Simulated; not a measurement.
Program: an electronic-structure code. Geometries: PBE0-D4/def2-TZVP. ΔE: electronic, gas phase. CCSD(T)/CBS adds triple-zeta CCSD(T) − MP2 to the extrapolated MP2 energy (def2 sets, frozen cores). DFT in def2-TZVPP. B3LYP here is the variant with VWN-RPA as its local correlation; programs differ in this. HSE06 is defined as in plane-wave codes. Scalar relativity is left out up to krypton. One conformer a species, not always the lowest.

Consider the redistribution: `[BH2][Zn][OH]` + `N=C(O)BN` → `BBC(=N)O` + `[NH2][Zn][OH]`.

```csv
level,ΔE (kJ/mol),difference from CCSD(T)/CBS
LDA (SPW92),165.8,9.0
BLYP-D4,155.9,-0.9
r2SCAN-D4,154.8,-2.0
B97M-V,150.0,-6.8
r2SCANh-D4,156.2,-0.6
r2SCAN0-D4,158.2,1.4
HSE06-D4,157.9,1.1
CAM-B3LYP-D4,161.6,4.8
ωB97X-V,156.4,-0.4
PBE,155.7,-1.1
B3LYP,158.2,1.4
CCSD/def2-TZVPP,157.1,0.3
HF/def2-QZVPP,151.2,-5.6
MP2/def2-QZVPP,156.1,-0.7
HF/CBS(def2),150.9,-5.9
MP2/CBS(def2),156.1,-0.7
CCSD(T)/CBS,156.8,0
```

Largest T1 diagnostic among the species: 0.017.

From r2SCAN to r2SCAN0 (25 % exact exchange), in def2-TZVPP and without D4, ΔE moves by +3.5 kJ/mol. At CCSD(T), def2-SVP lies +31.6 kJ/mol from the extrapolated value and def2-TZVPP +1.8 kJ/mol.

CCSD(T)/CBS has its own doubt, a few kJ/mol, so smaller differences from it don't rank the levels.

Wall-clock times of runs on species here (6 to 10 atoms): BLYP-D4/def2-TZVPP single point (4 runs), 1.8 to 2.9 s each on 2 to 4 threads; CCSD(T)/def2-TZVPP single point (2 runs), 2 to 2.7 min each on 2 threads. They ran on Arm Neoverse V1 or Arm Neoverse V2 (where recorded). Some hosts were shared, so the times are rough. The program was a development build.
